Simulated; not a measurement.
Mean bond length (Å) of eight silicon and germanium compounds: PBE-D3(BJ) beside B3LYP-D3(BJ), computed with an electronic-structure code for isolated molecules in the bases named; differences from unrounded values. The eight are the first of their class met in an unordered collection, after screening for sound electronic states; none was chosen by its value. Each level has its own optimised geometry.

| molecule | basis | B3LYP-D3(BJ) | PBE-D3(BJ) | difference |
|---|---|---|---|---|
| C₂H₈O₂Si, SMILES C[C@H](O)[SiH2]O | def2-SVP | 1.323 | 1.333 | 0.010 |
| C₄H₁₁NSi, SMILES C(=C\[Si@H](C)N)/C | def2-SVP | 1.293 | 1.301 | 0.008 |
| Si(CCH)(Me)(OH)2 (C₃H₆O₂Si), SMILES O[Si](C)(O)C#C | def2-SVP | 1.323 | 1.332 | 0.009 |
| Si(CCH)(Cl)2(H) (C₂H₂Cl₂Si), SMILES C#C[SiH](Cl)Cl | def2-SVP | 1.619 | 1.627 | 0.008 |
| C₂H₆N₂OSi, SMILES N[Si@@H]1COC=N1 | def2-SVP | 1.359 | 1.368 | 0.009 |
| C2H4F2OSi, SMILES C([Si@H](F)C=O)F | def2-SVP | 1.430 | 1.439 | 0.010 |
| fluoromethyl(silyloxy)silane (CH₇FOSi₂), SMILES FC[SiH2]O[SiH3] | def2-SVP | 1.479 | 1.491 | 0.012 |
| oxasilolan-5-one (C₃H₆O₂Si), SMILES O=C1CC[SiH2]O1 | def2-SVP | 1.385 | 1.393 | 0.009 |

PBE-D3(BJ) lies below B3LYP-D3(BJ) in 0 and above it in 8 of the eight; the mean signed difference is 0.009 and the largest 0.012 Å.
